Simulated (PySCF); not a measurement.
Species: C₅H₁₃NOSi.
Numbering: `[CH3:1][O:2][CH2:3][C@@H:4]1[CH2:5][NH:6][SiH2:7][CH2:8]1` (hydrogens: H9, H10, H11 on C1; H12, H13 on C3; H14 on C4; H15, H16 on C5; H17 on N6; H18, H19 on Si7; H20, H21 on C8)

The same species was optimised twice, with GFN2-xTB and with PBE0-D3(BJ)/def2-SVP (PySCF), and the same property calculations (PySCF, gas phase) were run on both structures.

| coordinate | GFN2-xTB | PBE0-D3(BJ)/def2-SVP | change |
| --- | --- | --- | --- |
| N6–Si7 (Å) | 1.716 | 1.738 | +0.022 |
| O2–C3 (Å) | 1.410 | 1.398 | -0.012 |
| Si7–C8 (Å) | 1.898 | 1.887 | -0.011 |
| C3–C4 (Å) | 1.528 | 1.517 | -0.011 |
| C4–C8 (Å) | 1.529 | 1.539 | +0.010 |
| C1–O2 (Å) | 1.400 | 1.391 | -0.009 |
| C4–C5 (Å) | 1.530 | 1.535 | +0.005 |
| C5–N6 (Å) | 1.449 | 1.451 | +0.002 |
| N6–Si7–C8 (°) | 92.3 | 93.5 | +1.2 |
| C5–C4–C8 (°) | 107.4 | 108.4 | +1.0 |
| C5–N6–Si7 (°) | 114.1 | 113.2 | -0.9 |
| C1–O2–C3 (°) | 112.9 | 113.7 | +0.8 |
| C4–C8–Si7 (°) | 103.9 | 103.2 | -0.7 |
| C4–C5–N6 (°) | 106.3 | 107.0 | +0.7 |
| C3–C4–C8 (°) | 112.6 | 113.1 | +0.5 |
| C3–C4–C5 (°) | 112.0 | 112.5 | +0.5 |
| C1–O2–C3–C4 (°) | 179 | 180 | +1 |
| O2–C3–C4–C5 (°) | 60 | 64 | +4 |

Rotational constants: A = 3970, B = 889.6, C = 829.4 MHz (GFN2-xTB) against A = 3920, B = 892.4, C = 827.0 MHz (PBE0-D3(BJ)/def2-SVP). Point groups within 0.08 Å: C1 and C1.

On the GFN2-xTB structure: HOMO (eV) -6.34 [PBE0/pcSseg-1]; LUMO (eV) 0.95 [PBE0/pcSseg-1]; dipole (D) 1.74 [PBE0/pcSseg-1]; GIAO shielding of C1 (ppm) 125.6 [PBE0/pcSseg-1]; GIAO shielding of O2 (ppm) 316.8 [PBE0/pcSseg-1]; GIAO shielding of C3 (ppm) 109.6 [PBE0/pcSseg-1]; GIAO shielding of C4 (ppm) 143.9 [PBE0/pcSseg-1]; GIAO shielding of C5 (ppm) 135.3 [PBE0/pcSseg-1]; GIAO shielding of N6 (ppm) 246.5 [PBE0/pcSseg-1]; GIAO shielding of Si7 (ppm) 373.9 [PBE0/pcSseg-1]; GIAO shielding of C8 (ppm) 174.6 [PBE0/pcSseg-1].

Q: What do these properties become on the PBE0-D3(BJ)/def2-SVP structure?

A: 
| property | level | on GFN2-xTB | on PBE0-D3(BJ)/def2-SVP | change |
| --- | --- | --- | --- | --- |
| HOMO (eV) | PBE0/pcSseg-1 | -6.34 | -6.36 | -0.02 |
| LUMO (eV) | PBE0/pcSseg-1 | 0.95 | 0.95 | 0.00 |
| dipole (D) | PBE0/pcSseg-1 | 1.74 | 1.90 | +0.16 |
| energy, GFN2-xTB geometry as zero (kcal/mol) | PBE0/pcSseg-1 | 0.0 | -1.3 | -1.3 |
| GIAO shielding of C1 (ppm) | PBE0/pcSseg-1 | 125.6 | 125.2 | -0.4 |
| GIAO shielding of O2 (ppm) | PBE0/pcSseg-1 | 316.8 | 317.4 | +0.6 |
| GIAO shielding of C3 (ppm) | PBE0/pcSseg-1 | 109.6 | 110.2 | +0.6 |
| GIAO shielding of C4 (ppm) | PBE0/pcSseg-1 | 143.9 | 142.6 | -1.3 |
| GIAO shielding of C5 (ppm) | PBE0/pcSseg-1 | 135.3 | 134.4 | -0.9 |
| GIAO shielding of N6 (ppm) | PBE0/pcSseg-1 | 246.5 | 244.3 | -2.2 |
| GIAO shielding of Si7 (ppm) | PBE0/pcSseg-1 | 373.9 | 371.0 | -2.9 |
| GIAO shielding of C8 (ppm) | PBE0/pcSseg-1 | 174.6 | 174.3 | -0.3 |

The heavy atoms differ by 0.023 Å rms after alignment. Among bonds between heavy atoms N6–Si7 changes most (+0.022 Å). Changes are differences of the printed values. Neither structure is proved a minimum here.

Wall time of the runs with 21 atoms in the input: PBE0/pcSseg-1 NMR shielding (2 runs), 72 s to 2.1 min each; PBE0-D3(BJ)/def2-SVP geometry optimisation, 4.3 min. They ran on one thread of AMD EPYC or Arm Neoverse N1. The times give a sense of scale, and aren't a controlled comparison. The hosts were shared, so the times are rough.
